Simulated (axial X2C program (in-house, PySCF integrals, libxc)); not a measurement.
# TsF: from the spin-free to the two-component result

Computed with an axial X2C code built on PySCF integrals. Spin-free means the one-electron spin-free X2C Hamiltonian; two-component (2c) means X2C with spin–orbit coupling and atomic mean-field two-electron Coulomb and Gaunt terms, so the difference of the two also holds small scalar two-electron terms. Basis: Ts dyall-v2z [12s14p10d6f], F dyall-v2z [5s4p1d] (cores contracted in-house); Gaussian nuclei, density fitting, unrestricted open shells. Masses: Ts 294 u (mass number), F 18.998 u.

Spin-free state: M_S = 0, Λ = 0 (closed shell); fragments Ts + F.

```json
{"level": "PBE0", "Re (Å)": "2.138", "ωe (cm⁻¹)": "534.2", "De (eV)": "2.545", "μ (D)": "-3.91"}
{"level": "HF", "Re (Å)": "2.113", "ωe (cm⁻¹)": "569.9", "De (eV)": "0.459", "μ (D)": "-4.69"}
{"level": "MP2", "Re (Å)": "2.145", "ωe (cm⁻¹)": "528.6", "De (eV)": "2.429", "μ (D)": "n/a"}
{"level": "B97-3", "Re (Å)": "2.149", "ωe (cm⁻¹)": "521.2", "De (eV)": "2.519", "μ (D)": "-4.04"}
{"level": "BHandHLYP", "Re (Å)": "2.128", "ωe (cm⁻¹)": "550.5", "De (eV)": "2.014", "μ (D)": "-4.23"}
```

Correlated methods: 24 electrons correlated (number of frozen shells: Ts 6 s, 5 p, 3 d, 2 f; F 1 s), 116 virtual spin orbitals or spinors in MP2.

Dipoles are positive if F is the positive end.

Two-component determinant lowest at the distance of the search:

Ω = 0 (closed shell); fragments Ts + F.

| level | Re (Å) | ωe (cm⁻¹) | De (eV) | μ (D) |
| --- | --- | --- | --- | --- |
| PBE0 | 2.261 | 447.0 | 2.906 | -5.72 |
| HF | 2.262 | 453.9 | 1.048 | -6.97 |
| MP2 | 2.261 | 451.9 | 2.742 | n/a |
| B97-3 | 2.278 | 433.5 | 2.947 | -5.91 |
| BHandHLYP | 2.257 | 456.2 | 2.477 | -6.21 |

From the two tables, how do the constants change at the MP2 level (2c against spin-free)?

At the MP2 level Re goes up by 0.116 Å and ωe drops by 76.7 cm⁻¹; De changes by 0.313 eV.

The state is a single determinant with fixed occupations, the lowest that a limited PBE0 search found. The closed shell is kept restricted, so the energy runs too high when the bond is stretched far. Dissociation energies refer to the lowest single-determinant-based atoms at the same level and basis. In 2c an atomic determinant is not the ground J level, so De misses part of the atomic spin–orbit lowering. This holds for PBE0, B97-3, BHandHLYP. The functionals have no current-density term, which raises determinants with orbital currents, atoms included.

Time and hardware: 10 timed runs behind this (inputs of 2 atoms) needed 1.5 to 4.4 s of wall time each (median 3.3 s), on one thread of Intel Xeon at 2.3 GHz. The hosts were shared with other jobs, which can slow a run.
